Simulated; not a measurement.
Values are calculated unless marked as measured or tabulated.
All-electron atom: Es LXXXIII in [Ne] 3s2 3p5. Code: a radial shooting solver on a logarithmic mesh with Libxc functionals. Model: scalar-relativistic Kohn-Sham, BLYP, spin-polarised, spherical densities, finite nucleus; open shells are filled with parallel spins first (spin-orbit coupling, left out, can overturn this in heavy ions); Fermi nuclear charge, rms radius 5.85 fm (estimated from 0.836 A^(1/3) + 0.57 fm).

Normalised radial functions P(r) = r R(r), r in bohr:

```
   r/bohr * 2p down, o 3s up, + 3p up (the largest magnitude, 4.37, reaches the edge; | marks zero, & curves that meet)
 0.001329                             +*   o
  0.00165                             +*    o
 0.002031                             |&     o
 0.002521                             |&     o
 0.003129                             |+*     o
 0.003852                             | +*    o
 0.004781                             | + *   o
 0.005934                             |  + * o
 0.007306                             |   +  &
 0.009067                             |    &   *
  0.01125                             |  o  +    *
  0.01385                             o       +      *
   0.0172                         o   |         +       *
  0.02134                     o       |          +          *
  0.02628                  o          |           +            *
  0.03261                 o           |          +               *
  0.04047                  o          |        +                 *
  0.04983                       o     |   +                    *
  0.06185                           + |o                   *
  0.07676                   +         |         o    *
   0.0945             +               |         *      o
   0.1173          +                  |    *              o
   0.1456            +                | *               o
   0.1792                +            |*          o
   0.2224                      +      *     o
   0.2761                          +  * o
   0.3399                            +*o
   0.4218                             &
```

2p down: eigenvalue -29130 eV, 0 radial nodes, <r> = 0.0482 bohr, 90 % of the charge inside 0.0789 bohr. 3s up: eigenvalue -13528.2 eV, 2 radial nodes at r = 0.0136, 0.0599 bohr, <r> = 0.125 bohr, 90 % of the charge inside 0.183 bohr. 3p up: eigenvalue -12066.7 eV, 1 radial node at r = 0.0577 bohr, <r> = 0.128 bohr, 90 % of the charge inside 0.191 bohr.

The calculation behind this needed 0.16 s of wall time on one thread (processor not recorded).
